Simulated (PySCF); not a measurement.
Spin-rotation constants: `C[C@@H](CBr)CC=O`, C$_{5}$H$_{9}$BrO

Molfile (atoms numbered from 1):
```
C5H9BrO
     RDKit          3D

 16 15  0  0  0  0  0  0  0  0999 V2000
    0.8385    1.5382   -0.4819 C   0  0  0  0  0  0  0  0  0  0  0  0
    0.2428    0.1345   -0.4456 C   0  0  1  0  0  0  0  0  0  0  0  0
    1.2189   -0.8727    0.1474 C   0  0  0  0  0  0  0  0  0  0  0  0
    1.6683   -0.4775    2.0070 Br  0  0  0  0  0  0  0  0  0  0  0  0
   -1.0902    0.1258    0.3070 C   0  0  0  0  0  0  0  0  0  0  0  0
   -1.8623   -1.1490    0.1406 C   0  0  0  0  0  0  0  0  0  0  0  0
   -1.5367   -2.0821   -0.5388 O   0  0  0  0  0  0  0  0  0  0  0  0
    0.1655    2.2246   -0.9900 H   0  0  0  0  0  0  0  0  0  0  0  0
    1.7883    1.5371   -1.0126 H   0  0  0  0  0  0  0  0  0  0  0  0
    1.0096    1.9084    0.5271 H   0  0  0  0  0  0  0  0  0  0  0  0
    0.0544   -0.2042   -1.4724 H   0  0  0  0  0  0  0  0  0  0  0  0
    2.1644   -0.8677   -0.3931 H   0  0  0  0  0  0  0  0  0  0  0  0
    0.7998   -1.8771    0.1444 H   0  0  0  0  0  0  0  0  0  0  0  0
   -1.7294    0.9409   -0.0442 H   0  0  0  0  0  0  0  0  0  0  0  0
   -0.9311    0.2939    1.3768 H   0  0  0  0  0  0  0  0  0  0  0  0
   -2.8084   -1.1641    0.7167 H   0  0  0  0  0  0  0  0  0  0  0  0
  1  2  1  0
  2  3  1  0
  3  4  1  0
  2  5  1  0
  5  6  1  0
  6  7  2  0
  1  8  1  0
  1  9  1  0
  1 10  1  0
  2 11  1  6
  3 12  1  0
  3 13  1  0
  5 14  1  0
  5 15  1  0
  6 16  1  0
M  END
```

Theory: GIAO PBE0/pcSseg-1 magnetisability, rotational g tensor and spin-rotation constants, non-relativistic, gas phase (PySCF). Geometry: GFN2-xTB.

The calculation is non-relativistic, which matters for the atoms heavier than Zn.

Q: Give the nuclear spin-rotation constants along the inertial axes (H = +C I·J) beside the isotropic shieldings.

A: Rotational constants 2.5462, 1.0361, 0.8564 GHz. A star marks the isotopologue with that one atom substituted, in its own axes.
```csv
atom,isotope,Caa (kHz),Cbb (kHz),Ccc (kHz),mean (kHz),σ (ppm)
Br4,79Br,1.700,1.314,0.722,1.245,2516.2
H8,1H,-0.132,-0.059,-0.085,-0.092,30.9
H9,1H,-0.238,-0.088,-0.023,-0.117,30.8
H10,1H,-0.096,-0.110,-0.041,-0.083,30.1
H11,1H,-0.092,-0.107,-0.034,-0.078,29.2
H12,1H,-0.214,-0.069,-0.012,-0.098,28.1
H13,1H,-0.197,0.015,-0.074,-0.085,27.4
H14,1H,-0.204,-0.038,-0.067,-0.103,29.6
H15,1H,-0.082,-0.101,-0.037,-0.073,28.5
H16,1H,-0.144,-0.047,0.049,-0.047,21.6
C1,13C*,0.381,0.137,0.130,0.216,166.6
C2,13C*,0.384,0.170,0.145,0.233,155.6
C3,13C*,0.479,0.223,0.152,0.285,134.2
C5,13C*,0.451,0.166,0.205,0.274,135.3
C6,13C*,0.886,0.424,0.445,0.585,-20.6
O7,17O*,-0.732,-0.478,-0.917,-0.709,-349.2
```
For the geometry as given, no vibrational averaging.

Q: How do the rotational constants and the g tensor change when H8, H9, H10, H11, H12, H13, H14, H15, H16 are replaced by deuterium?

A: Constants 2.0992, 0.9692, 0.7937 GHz; g -0.0063, -0.0060, -0.0106, against -0.0072, -0.0063, -0.0114 before.

The PySCF run behind this (16 atoms in its input) took 60 s (wall time) on one thread of Intel Xeon Platinum 8259CL, with a peak memory of 0.99 GiB. The host was shared with other jobs.
